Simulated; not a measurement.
Program: an electronic-structure code.

Input file:

```yaml
crystal:
  lattice:
    - [11.518769, 0.0, 0.0]
    - [5.759385, 9.975547, 0.0]
    - [0.0, 0.0, 18.418765]
  atoms:
    - { symbol: H, position: [0.1111111, 0.1111111, 0.0542925] }
    - { symbol: H, position: [0.4444444, 0.1111111, 0.0542925] }
    - { symbol: H, position: [0.7777778, 0.1111111, 0.0542925] }
    - { symbol: H, position: [0.1111111, 0.4444444, 0.0542925] }
    - { symbol: H, position: [0.4444444, 0.4444444, 0.0542925] }
    - { symbol: H, position: [0.7777778, 0.4444444, 0.0542925] }
    - { symbol: H, position: [0.1111111, 0.7777778, 0.0542925] }
    - { symbol: H, position: [0.4444444, 0.7777778, 0.0542925] }
    - { symbol: H, position: [0.7777778, 0.7777778, 0.0542925] }
    - { symbol: Si, position: [0.1111111, 0.1111111, 0.1357311] }
    - { symbol: Si, position: [0.4444444, 0.1111111, 0.1357311] }
    - { symbol: Si, position: [0.7777778, 0.1111111, 0.1357311] }
    - { symbol: Si, position: [0.1111111, 0.4444444, 0.1357311] }
    - { symbol: Si, position: [0.4444444, 0.4444444, 0.1357311] }
    - { symbol: Si, position: [0.7777778, 0.4444444, 0.1357311] }
    - { symbol: Si, position: [0.1111111, 0.7777778, 0.1357311] }
    - { symbol: Si, position: [0.4444444, 0.7777778, 0.1357311] }
    - { symbol: Si, position: [0.7777778, 0.7777778, 0.1357311] }
    - { symbol: Si, position: [-0.1111111, 0.2222222, 0.178283] }
    - { symbol: Si, position: [0.2222222, 0.2222222, 0.178283] }
    - { symbol: Si, position: [0.5555556, 0.2222222, 0.178283] }
    - { symbol: Si, position: [-0.1111111, 0.5555556, 0.178283] }
    - { symbol: Si, position: [0.2222222, 0.5555556, 0.178283] }
    - { symbol: Si, position: [0.5555556, 0.5555556, 0.178283] }
    - { symbol: Si, position: [-0.1111111, 0.8888889, 0.178283] }
    - { symbol: Si, position: [0.2222222, 0.8888889, 0.178283] }
    - { symbol: Si, position: [0.5555556, 0.8888889, 0.178283] }
    - { symbol: Si, position: [-0.1111111, 0.2222222, 0.3059386] }
    - { symbol: Si, position: [0.2222222, 0.2222222, 0.3059386] }
    - { symbol: Si, position: [0.5555556, 0.2222222, 0.3059386] }
    - { symbol: Si, position: [-0.1111111, 0.5555556, 0.3059386] }
    - { symbol: Si, position: [0.2222222, 0.5555556, 0.3059386] }
    - { symbol: Si, position: [0.5555556, 0.5555556, 0.3059386] }
    - { symbol: Si, position: [-0.1111111, 0.8888889, 0.3059386] }
    - { symbol: Si, position: [0.2222222, 0.8888889, 0.3059386] }
    - { symbol: Si, position: [0.5555556, 0.8888889, 0.3059386] }
    - { symbol: Si, position: [0.0, 0.0, 0.3484905] }
    - { symbol: Si, position: [0.3333333, 0.0, 0.3484905] }
    - { symbol: Si, position: [0.6666667, 0.0, 0.3484905] }
    - { symbol: Si, position: [0.0, 0.3333333, 0.3484905] }
    - { symbol: Si, position: [0.3333333, 0.3333333, 0.3484905] }
    - { symbol: Si, position: [0.6666667, 0.3333333, 0.3484905] }
    - { symbol: Si, position: [0.0, 0.6666667, 0.3484905] }
    - { symbol: Si, position: [0.3333333, 0.6666667, 0.3484905] }
    - { symbol: Si, position: [0.6666667, 0.6666667, 0.3484905] }
    - { symbol: O, position: [0.955178, 0.7763887, 0.5321517], spin: 1.0 }
    - { symbol: H, position: [1.0128589, 0.8118744, 0.5430101] }
    - { symbol: H, position: [0.8665928, 0.8480244, 0.5430101] }
magnetization:
  spin_polarized: true
basis:
  ecutwfc: 420.0
kpoints:
  mp_grid: { grid: [1, 1, 1] }
hamiltonian:
  xc: pbesol
  pseudopotentials: { kind: paw, paw: { folder: soft_1 } }
scf:
  occupations: { method: fermi_dirac, width: 0.05 }
  lower_state_search: "off"
  max_iter: 76
md:
  timestep: 0.75
  n_steps: 25
  ensemble: nvt
  initial_velocities: zero
  seed: 548773
  initial_site_velocities:
    - { site: 45, velocity: [0.0, 0.0, -0.040084] }
    - { site: 46, velocity: [0.0, 0.0, -0.040084] }
    - { site: 47, velocity: [0.0, 0.0, -0.040084] }
  constraints:
    - { sites: [0, 1, 2, 3, 4, 5, 6, 7, 8, 9, 10, 11, 12, 13, 14, 15, 16, 17] }
```

Command:

```bash
$ dft run input.yaml --threads 4 --pin off --max-ram 10240MiB --backend cpu --events-out ev --progress --plain --runs-dir out
```

Task: What does the program answer?

Result: The program refused the input.

```
Error: YAML parse error: error: line 71 column 13: unknown variant `nvt`, expected one of nve, nve_milne, nvt_langevin, nvt_nose_hoover, npt_langevin
  --> <input>:71:13
   |
69 |   timestep: 0.75
70 |   n_steps: 25
71 |   ensemble: nvt
   |             ^ unknown variant `nvt`, expected one of nve, nve_milne, nvt_langevin, nvt_nose_hoover, npt_langevin
72 |   initial_velocities: zero
73 |   seed: 548773
```

Cost: the PBEsol dynamics run behind this (48 atoms in its input) lasted 0.02 s of wall time on 4 threads of Arm Neoverse V2. The host was shared, so the time is rough. The program was a development build.
